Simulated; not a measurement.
Values are calculated unless marked as measured or tabulated.
Problem. The mean radii <r> (bohr) of the occupied orbitals of an atom or ion are listed with their occupations. Level of theory: scalar-relativistic Kohn-Sham, r2SCAN, spin-polarised, spherical densities, finite nucleus; meta-GGA in the generalised Kohn-Sham scheme; Fermi nuclear charge, rms radius of each element as measured or else 0.836 A^(1/3) + 0.57 fm (a radial shooting solver on a logarithmic mesh with Libxc functionals).

| orbital | occ. | <r> |
|---|---|---|
| 1s up | 1 | 0.01454 |
| 1s down | 1 | 0.01453 |
| 2s up | 1 | 0.05985 |
| 2s down | 1 | 0.05993 |
| 2p up | 3 | 0.05473 |
| 2p down | 1 | 0.05484 |

Name the element and its charge. Open shells, if any, are filled with parallel spins first.

Solution. Z = 88, radium, charge +80: Ra80+ in [He] 2s2 2p4. The 1s radius gives Z: for a bare nucleus <r> = (2 gamma + 1)/(2Z) with gamma = sqrt(1 - (Z/c)^2), 0.01439 bohr for Z = 88, and screening makes it slightly larger (0.01454 here). The occupations add up to 8, and the charge is Z minus that.

The run behind this took 0.07 s of wall time on one thread (processor not recorded).
